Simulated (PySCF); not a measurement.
Spectrum to structure. Theory: TDDFT PBE0/def2-SVPD, vertical, gas phase, core orbitals frozen in the response in PySCF 2.14.0, density-fitted response routines. Geometries: PBE0-D3(BJ)/def2-SVP, one conformer each.

```json
{"state": "S1", "E (eV)": "6.69", "f": "0.0020", "main configurations (H = HOMO, L = LUMO)": "H-1/H→L+1 (≥87%)"}
{"state": "S2", "E (eV)": "6.69", "f": "0.0020", "main configurations (H = HOMO, L = LUMO)": "H-1/H→L+1 (≥87%)"}
{"state": "S3", "E (eV)": "6.94", "f": "0.041", "main configurations (H = HOMO, L = LUMO)": "H-1/H→L (≥90%)"}
{"state": "S4", "E (eV)": "6.94", "f": "0.041", "main configurations (H = HOMO, L = LUMO)": "H-1/H→L (≥90%)"}
{"state": "S5", "E (eV)": "7.76", "f": "0.0000", "main configurations (H = HOMO, L = LUMO)": "H-1/H→L+2 (≥48%), H-1/H→L+3 (≥47%)"}
{"state": "S6", "E (eV)": "7.78", "f": "0.0000", "main configurations (H = HOMO, L = LUMO)": "H-1/H→L+2 (≥45%), H-1/H→L+3 (≥45%)"}
{"state": "S7", "E (eV)": "7.87", "f": "0.0098", "main configurations (H = HOMO, L = LUMO)": "H-1/H→L+3 (≥41%), H-1/H→L+2 (≥41%)"}
{"state": "S8", "E (eV)": "7.87", "f": "0.0000", "main configurations (H = HOMO, L = LUMO)": "H-2→L+1 (80%), H-1/H→L+2 (≥8%), H-1/H→L+3 (≥8%)"}
{"state": "S9", "E (eV)": "7.89", "f": "0.0003", "main configurations (H = HOMO, L = LUMO)": "H-1/H→L+4 (≥88%)"}
{"state": "S10", "E (eV)": "7.90", "f": "0.0003", "main configurations (H = HOMO, L = LUMO)": "H-1/H→L+4 (≥88%)"}
```

Triplets computed (Tamm–Dancoff): 6.42, 6.42, 6.75, 6.75 eV.

Question: Which structure fits? All have the formula C5H8O2.
A. `C1OCC12COC2`
B. `C=CCOC(C)=O`
C. `C=C(C)C(=O)OC`

Answer: A. Its S1, at 6.69 eV, is the highest among the candidates; the nearest of the others has S1 at 5.92 eV. Löwdin shares by element: HOMO (one of a set within 0.03 eV) oxygen 54%, carbon 14% or more (atoms not listed hold the other 31%); LUMO carbon 46% or more (atoms not listed hold the other 54%). At the same level the other candidates give, for their lowest levels:
- `C=CCOC(C)=O`: 5.92 eV (f 0.000); 6.74 eV (f 0.030); 7.14 eV (f 0.035); 7.23 eV (f 0.021); 7.49 eV (f 0.249); T1 4.30 eV; HOMO -7.79, LUMO -0.19 eV
- `C=C(C)C(=O)OC`: 5.04 eV (f 0.000); 6.01 eV (f 0.222); 6.66 eV (f 0.139); 7.18 eV (f 0.000); 7.29 eV (f 0.002); T1 3.64 eV; HOMO -7.77, LUMO -1.25 eV

Orbitals of the list HOMO-3 to LUMO+2 that lie within 0.01 eV of each other are written together with a slash and their weights summed (≥ marks a lower bound); for degenerate orbitals outside that list single weights are arbitrary.

Cost: 3 timed runs behind this (TDDFT PBE0/def2-SVPD; inputs of 15 atoms) took 2.8 to 3.7 min of wall time each, on one thread (processor not recorded).
